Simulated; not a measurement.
**Match the barriers**

Saddle point of CH6OSSi, singlet (CH₆OSSi ([CH3][SiH]([OH])[SH]) → CH₄OSi ([CH3][SiH][O]) + H₂S (still joined by a long Si–S bond); bonds formed: S2–H4; bonds broken: O3–H4; bonds weakened to dative contacts: Si1–S2), PBE0-D4/def2-TZVP structure:

```json
{"atom": "Si1", "x (Å)": "-0.5123", "y (Å)": "-0.3411", "z (Å)": "-0.5789"}
{"atom": "S2", "x (Å)": "1.3879", "y (Å)": "1.0788", "z (Å)": "-1.2823"}
{"atom": "O3", "x (Å)": "0.2276", "y (Å)": "-1.5548", "z (Å)": "-1.1933"}
{"atom": "H4", "x (Å)": "1.3676", "y (Å)": "-0.3050", "z (Å)": "-1.5988"}
{"atom": "H5", "x (Å)": "-1.6011", "y (Å)": "0.3614", "z (Å)": "-1.3147"}
{"atom": "C6", "x (Å)": "-0.6941", "y (Å)": "-0.0580", "z (Å)": "1.2462"}
{"atom": "H7", "x (Å)": "2.0725", "y (Å)": "0.8605", "z (Å)": "-0.1464"}
{"atom": "H8", "x (Å)": "-0.9098", "y (Å)": "0.9896", "z (Å)": "1.4689"}
{"atom": "H9", "x (Å)": "0.1977", "y (Å)": "-0.3738", "z (Å)": "1.7904"}
{"atom": "H10", "x (Å)": "-1.5357", "y (Å)": "-0.6573", "z (Å)": "1.6088"}
```

Computed with an electronic-structure code (basis: def2-TZVPP, with def2-QZVPP for the basis limit); correlated methods freeze the cores. B3LYP uses VWN-RPA correlation. Extrapolation: Hartree–Fock as exp(−7.88 √X), correlation as X^−2.97. Four methods, as single points on the PBE0-D4 structures, gave these electronic barriers from the start structure: 46.51, 51.27, 57.68, 65.76 kcal/mol.

Task: The methods were, in alphabetical order, B3LYP-D4, BHLYP-D4, HF, PBE-D4. Which gave which? (Judge from chemistry; the calculation decides.)

Result: Computed: PBE-D4 46.51; B3LYP-D4 51.27; BHLYP-D4 57.68; HF 65.76 kcal/mol. For comparison, CCSD(T) at an estimated basis limit (MP2 extrapolated from triple and quadruple zeta, plus CCSD(T) − MP2 in triple zeta) gives 53.94 kcal/mol.

The T1 diagnostic stays at or below 0.016.

Labels in which every atom is bracketed show which atoms are joined, not bond orders.

For scale, one of the runs: CCSD(T)/def2-TZVPP, 230 basis functions, launched by `dft run in.yaml --threads 4 --pin off --events-out ev --progress --plain --max-ram 9574MiB`. Hardware: 4 CPU threads of an Arm Neoverse V2, shared host. Wall time 69 s; peak host memory 3.7 GiB.
